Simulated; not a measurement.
Input (B2PLYP/def2-TZVPD):

Input:
```yaml
crystal:
  periodic: [false, false, false]
  atoms:
    - {symbol: Ti, position_ang: [-0.14204594, -0.27513612, -0.22781313]}
    - {symbol: O, position_ang: [1.25804129, 0.57469520, -0.58656583]}
    - {symbol: O, position_ang: [-0.86741496, 0.18192914, 1.21305193]}
basis:
  gaussian:
    orbitals: def2-TZVPD
hamiltonian:
  xc: {name: B2PLYP}
total_charge: -1
magnetization: {spin_polarized: true, initial_magnetization: 1}
correlation: {electrons: outside_noble_gas}
```

Output:

```
WARN dft: RAYON_NUM_THREADS=1 ignored (pool sized by the plan → 1); use --threads N
Functional definition: B2PLYP
integrals: 0.12 GiB planned
931 factors; integrals over basis functions are off by at most 6.4e-4 eV
mean field: 0.72 GiB planned
mean field evaluation 1: about -27191.2630 eV, gradient 3.9e1 eV
mean field evaluation 2: about -27191.2965 eV, gradient 3.9e1 eV
mean field evaluation 4: about -27195.0061 eV, gradient 3.0e1 eV
mean field evaluation 8: about -27197.8852 eV, gradient 4.6e-1 eV
mean field evaluation 16: about -27197.8966 eV, gradient 1.3e-2 eV
mean field evaluation 32: about -27197.8966 eV, gradient 8.1e-6 eV
mean field evaluation 64: about -27195.1709 eV, gradient 2.4e0 eV
mean field -27197.89658584 eV, -999.5042641331 hartree, gradient 8.2e-6 eV, S^2 0.754231; 3 other end points of the search recorded, 0 dependent functions left out
11 core orbitals not correlated
reference -27197.89671758 eV, -999.5042689746 hartree; 9, 8 occupied and 108, 109 virtual orbitals, 931 factors
second order -25.02395264 eV of doubles, -0.00000000 eV of singles
Total energy: -27204.65318479 eV, -999.7525645649 hartree
```
